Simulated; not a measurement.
Values are calculated unless marked as measured or tabulated.
Neutral chromium, 24 electrons, occupied as [Ar] 3d4 4s2 (not the ground configuration). Level of theory: non-relativistic Kohn-Sham, revPBE, spin-polarised, spherical densities, point nucleus; open shells are filled with parallel spins first (a radial shooting solver on a logarithmic mesh with Libxc functionals).

X-ray form factor f0, the Fourier transform of the density (f0(0) = 24):

sin(theta)/lambda (1/angstrom),f0 (electrons)
0.05,23.263
0.1,21.570
0.15,19.698
0.2,17.954
0.25,16.350
0.3,14.860
0.4,12.245
0.5,10.219
0.6,8.775
0.8,7.094
1,6.135
1.25,5.139
1.5,4.190
2,2.697

The run behind this took 0.17 s (wall time) on one thread of Intel Xeon Platinum 8488C. The host was shared with other jobs.
